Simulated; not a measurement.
Reaction (formal exchange of groups at a B–C bond): `CB(O)C(=N)S` + `BC` → `BCB(C)O` + `N=CS`

Gas-phase electronic energies from the program, PBE0-D4/def2-TZVP geometries. CBS: MP2 limit from def2 TZ/QZ plus the TZ coupled-cluster correction, frozen cores. This one scheme is used for every species. DFT in def2-TZVPP. B3LYP here is the variant with VWN-RPA as its local correlation; programs differ in this. Each species was taken in one conformer, which may not be the lowest.

`CB(O)C(=N)S`:

```xyz
12

C     0.555   -0.659    1.203
B     0.392   -0.080   -0.243
O     1.371   -0.163   -1.177
C    -0.909    0.666   -0.791
N    -1.004    1.140   -1.966
S    -2.329    0.878    0.242
H     1.526   -1.127    1.383
H    -0.216   -1.410    1.409
H     0.421    0.127    1.954
H     2.165   -0.606   -0.870
H    -0.136    0.964   -2.473
H    -1.836    0.270    1.329
```

`BC`:

Z-matrix (Å, degrees):
```
C
B 1 1.548
H 1 1.091 2 115.2
H 1 1.105 2 103.3 3 -114.8
H 1 1.091 2 115.2 3 130.4
H 2 1.199 1 120.9 3 -157.0
H 2 1.199 1 120.9 3 26.7
```

`BCB(C)O`:

Z-matrix (Å, degrees):
```
C
B 1 1.600
B 1 1.539 2 104.5
H 1 1.095 2 107.3 3 119.5
H 1 1.092 2 108.0 3 -120.9
O 2 1.361 1 120.1 3 -78.7
C 2 1.564 1 122.0 3 100.9
H 3 1.198 1 121.3 2 -89.6
H 3 1.200 1 120.6 2 86.0
H 6 0.961 2 113.7 1 0.6
H 7 1.091 2 113.0 1 -172.6
H 7 1.095 2 111.0 1 -49.9
H 7 1.096 2 109.8 1 66.5
```

`N=CS`:

Cartesian coordinates in Å:
```
N -0.561 0.125 0.914
C 0.378 -0.050 0.090
S 0.143 -0.100 -1.641
H -0.209 0.120 1.869
H 1.434 -0.190 0.347
H -1.186 0.095 -1.578
```

```
          level  ΔE (kJ/mol)
         PBE-D4        -13.9
      r2SCAN-D4        -13.3
       B3LYP-D4         -9.7
        ωB97X-V        -11.3
           PBE0        -15.2
          B3LYP        -13.5
  HF/def2-TZVPP        -12.2
CCSD/def2-TZVPP        -11.7
```

Task: What does CCSD(T)/CBS give? (Best estimate.)

Result: Computed: -9.0 kJ/mol. The listed levels differ from it by -4.9, -4.3, -0.7, -2.3, -6.2, -4.5, -3.2, -2.7 kJ/mol.

Largest T1 diagnostic among the species: 0.014.

The D4 term adds +3.8 kJ/mol with B3LYP and +2.1 kJ/mol with PBE0; it sums over pairs of atoms, weighted by their polarisabilities, and B3LYP, whose exchange is more repulsive, gets the larger term.

CCSD(T)/CBS has its own doubt, a few kJ/mol and more with outer-core shells, so smaller differences from it don't rank the levels.

Wall times of runs on species here (6 to 13 atoms): PBE0-D4/def2-TZVPP single point (4 runs), 1.2 to 9.5 s each; PBE-D4/def2-TZVPP single point (4 runs), 1.2 to 2.6 s each; B3LYP-D4/def2-TZVPP single point (4 runs), 1.6 to 13 s each; wB97X-V/def2-TZVPP single point (4 runs), 3.3 to 8 s each; CCSD(T)/def2-TZVPP single point (4 runs), 7 s to 3.4 min each; PBE0-D4/def2-TZVP vibrational analysis (3 runs), 38 s to 3 min each. They ran on 2 to 4 threads of various AMD EPYC and Arm Neoverse processors (where recorded). Some hosts were shared, and the program was a development build.
